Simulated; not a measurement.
System: Y (charge 0, doublet).

Property: electron affinity (to the triplet state of charge -1, which is not the anion's ground state: the real anion is bound and its ground state is a singlet; a negative value means that the extra electron is unbound at that level and the number depends on the basis; each state is the SCF solution reached for its spin; the UHF <S^2> is 2.22 for the triplet (pure: 2.00); for the triplet the Hartree-Fock reference is unstable and T1 is 0.069; for the doublet the Hartree-Fock reference is unstable and T1 is 0.027), in eV. Cores are frozen in MP2, double hybrids, RPA and coupled cluster. Open shells: UHF or UKS. Spin-orbit coupling is left out. Frozen are the shells of the preceding noble gas and the d and f shells that filled before the atom's block. Elements after Kr use the def2 effective core potentials (scalar-relativistic). Anions need diffuse functions: plain sets have none, and the def2-D sets add few, on some elements no p functions. 

| level | program | electron affinity (eV) |
|---|---|---|
| RI-HF/def2-QZVPPD | unnamed code | -0.14 |
| PBE/def2-TZVPD | unnamed code | -0.03 |
| r2SCAN/def2-TZVPD | unnamed code | -0.02 |
| BHLYP/def2-TZVPD | unnamed code | -0.32 |
| wB97X-V/def2-TZVPD | unnamed code | -0.22 |
| wB97X/def2-TZVPD | unnamed code | -0.23 |
| RI-MP2/def2-TZVPPD | unnamed code | -0.35 |
| CCSD(T)/def2-SVPD | unnamed code | -0.11 |
| CCSD(T)/def2-TZVPPD | unnamed code | -0.04 |

The program is a quantum-chemistry and plane-wave code.
